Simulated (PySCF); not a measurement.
Predicted microwave data (PBE0/pcSseg-1 in PySCF (dipole) on a GFN2-xTB geometry, gas phase) for one isomer of C8H14OS:

| Property | Result |
| --- | --- |
| Rotational constants | A = 1466, B = 744.7, C = 586.6 MHz |
| Dipole components | \|μa\| = 1.07 D, \|μb\| = 1.67 D, \|μc\| = 1.20 D |
| Inertial defect | -161.66 u·Å² |
| κ | -0.64 |

Question: Which structure is it? (One computed conformer of each.)
A. `[CH3:1][S@@:2](=[O:3])[C@H:4]1[C@@H:5]2[CH2:6][CH2:7][CH2:8][CH2:9][C@H:10]12` with C1–S2–C4–C5 78°, S2–C4–C5–C6 -142°, C4–C5–C6–C7 -54°, C5–C6–C7–C8 -50°, C6–C7–C8–C9 68°
B. `[CH3:1][CH:2]([CH3:3])[C@@H:4]1[CH2:5][CH2:6][CH:7]=[CH:8][S@@:9]1=[O:10]` with C1–C2–C4–C5 53°, C2–C4–C5–C6 160°, C4–C5–C6–C7 49°, C5–C6–C7–C8 -11°, C7–C8–S9–O10 84°
C. `[CH2:1]=[CH:2][C@@H:3]([CH3:4])[O:5][C:6](=[S:7])[CH2:8][CH2:9][CH3:10]` with C1–C2–C3–C4 110°, C2–C3–O5–C6 151°, C3–O5–C6–S7 1°, O5–C6–C8–C9 104°, C6–C8–C9–C10 -66°
D. `[CH3:1][S@@:2](=[O:3])[C@H:4]1[CH2:5][CH2:6][C:7]2([CH2:8][CH2:9]2)[CH2:10]1` with C1–S2–C4–C5 89°, S2–C4–C5–C6 75°, C4–C5–C6–C7 31°, C5–C6–C7–C8 133°, C6–C7–C8–C9 109°

Answer: C. It is C=C[C@@H](C)OC(=S)CCC, an asymmetric top, point group C1. The candidates at the same level (rigid rotor, commonest isotopes):

```
                             SMILES  A (MHz)  B (MHz)  C (MHz)  μa (D)  μb (D)  μc (D)  Δ (u·Å²)  point group           rotor
C[S@@](=O)[C@H]1[C@@H]2CCCC[C@@H]21     2399    685.8    593.0    2.96    2.78    1.19    -95.39           C1  asymmetric top
          CC(C)[C@@H]1CCC=C[S@@]1=O     1812    951.7    815.6    0.97    2.72    2.64   -190.36           C1  asymmetric top
              C=C[C@@H](C)OC(=S)CCC     1466    744.7    586.6    1.07    1.67    1.20   -161.66           C1  asymmetric top
        C[S@@](=O)[C@H]1CCC2(CC2)C1     2274    798.9    693.9    0.34    3.67    0.02   -126.56           C1  asymmetric top
```

`C[S@@](=O)[C@H]1[C@@H]2CCCC[C@@H]21` has A 64 % too high; `C[S@@](=O)[C@H]1CCC2(CC2)C1` has A 55 % too high; `CC(C)[C@@H]1CCC=C[S@@]1=O` has C 39 % too high. No structure here is proved a minimum.

Time and hardware: 4 timed runs behind this (PBE0/pcSseg-1 NMR shielding; inputs of 24 atoms) took 64 s to 2.4 min of wall time each, on one thread of Intel Xeon at 2.7 GHz (where recorded). Some hosts were shared with other jobs, which can slow a run.
